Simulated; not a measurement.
Values are calculated unless marked as measured or tabulated.
Problem. Np, 93 electrons, occupied as [Rn] 5f3.5 6d0.5 7s2 7p1 (fractional occupations, a model configuration). Code: a radial shooting solver on a logarithmic mesh with Libxc functionals. Model: scalar-relativistic Kohn-Sham, SCAN, spin-unpolarised, spherical densities, finite nucleus; meta-GGA in the generalised Kohn-Sham scheme; Fermi nuclear charge, rms radius 5.7436 fm. Some entries of the table are withheld. Estimate them.

orbital,occ.,eigenvalue (hartree),<r^2> (bohr^2),<r> (bohr)
1s,2,-4378.975,0.0002540,0.01344
2s,2,-823.7445,0.003786,0.05637
2p,6,-682.0851,0.003404,0.05268
3s,2,-209.5127,0.02423,0.1454
3p,6,-170.1269,0.02610,0.1499
3d,10,-136.3329,0.02179,0.1366
4s,2,-54.22441,0.1116,0.3146
4p,6,-41.31484,0.1304,0.3390
4d,10,-28.42834,0.1424,0.3519
4f,14,-14.89122,0.1412,0.3474
5s,2,-12.29869,0.4772,0.6537
5p,6,-8.29395,0.6055,(1)
5d,10,-4.07703,(2),0.8599
6s,2,-1.99594,2.287,1.431
6p,6,-1.02442,3.493,1.762
5f,3.5,-0.30683,2.244,1.352
7s,2,-0.22143,15.73,3.730
6d,0.5,-0.16675,9.643,2.862
7p,1,-0.07194,32.65,5.359

Solution. 
(1) 5p <r> (bohr): 0.7348
(2) 5d <r^2> (bohr^2): 0.8391

The run behind this needed 0.19 s of wall time on one thread (processor not recorded).
